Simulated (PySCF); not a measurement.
HF$_{2}$GaS (SMILES [F][Ga]([F])[SH]), singlet, geometry from GFN2-xTB (such geometries of metal compounds can be far from the true shape); LC-WPBE/6-31G, TDA in PySCF.

Starting point, a job that works:

Here is a job for PySCF.
```python
from pyscf import gto, scf, dft, tdscf

mol = gto.Mole()
mol.atom = '''
    Ga   -0.238898    0.163125   -0.111972
    F    -1.857512   -0.103443   -0.721646
    F     0.218238    1.865589   -0.116494
    S     1.253362   -1.289280    0.634526
    H     2.105502   -0.287696    0.861967
'''
mol.basis = '6-31g'
mol.charge = 0
mol.spin = 0
mol.verbose = 3
mol.build()

mf = dft.RKS(mol)
mf.xc = 'lc_wpbe'
mf.kernel()
td = mf.TDA()
td.nstates = 5
td.kernel()
td.analyze()
```

It converges to -2522.53320 Eh.

Edit:
```diff
 mf.kernel()
-td = mf.TDA()
+td = mf.TDDFT_TDA()
 td.nstates = 5
```

Q: What does the program do after this edit?

A: The class name is misspelt. The run stops with an error: `AttributeError: 'RKS' object has no attribute 'TDDFT_TDA'`.

Edit:
```diff
 td.nstates = 5
+td.max_cycle = 1
 td.kernel()
```

Q: What happens when this is run?

A: td.max_cycle is too small. The run doesn't converge: `TD-SCF states [0, 1, 2, 3, 4] not converged.`.
